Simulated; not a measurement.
`[CH3][GeH]([SiH3])[PH2]`, relaxed with RKS PBE0-D4/def2-TZVP in the Gaussian-basis code of the program from a PBE-D4/def2-SVP geometry. The force threshold is 0.005 eV/Å; the program also tests the step.

The species carries charge 0 and has multiplicity 1.

Start:

```xyz
13

C     0.337   -1.109   -1.654
Ge    0.155   -0.644    0.257
Si    0.900    1.582    0.732
P    -2.116   -0.894    0.837
H    -0.034   -2.138   -1.831
H    -0.249   -0.406   -2.278
H     1.400   -1.056   -1.961
H     0.947   -1.679    1.113
H     0.075    2.558   -0.067
H     2.353    1.800    0.394
H     0.698    1.880    2.195
H    -1.968   -0.216    2.101
H    -2.498    0.323    0.163
```

Task: By how much does the energy fall, and how many steps does the optimiser take? (Estimate.)

Result: Computed: 4.02 kJ/mol, in 10 steps.

Task: Which bonds change most? (An estimate is asked.)

Result: the program gave: Ge2–P4 from 2.358 to 2.331 Å; P4–H13 from 1.443 to 1.422 Å; P4–H12 from 1.442 to 1.421 Å; Si3–H11 from 1.506 to 1.487 Å.

Task: Give the relaxed structure. (An estimate is asked.)

Result: The calculation gave: 
```xyz
13

C     0.342   -1.094   -1.639
Ge    0.142   -0.631    0.255
Si    0.896    1.580    0.717
P    -2.105   -0.891    0.817
H    -0.035   -2.102   -1.818
H    -0.217   -0.393   -2.260
H     1.393   -1.055   -1.928
H     0.920   -1.651    1.115
H     0.093    2.546   -0.080
H     2.333    1.762    0.370
H     0.712    1.887    2.161
H    -1.971   -0.283    2.094
H    -2.504    0.325    0.197
```

Wall-clock time of a run on this molecule (13 atoms): PBE0-D4/def2-TZVP relaxation, 48 s. It ran on 4 threads of Arm Neoverse V2. The host was shared with other jobs. The program was a development build.
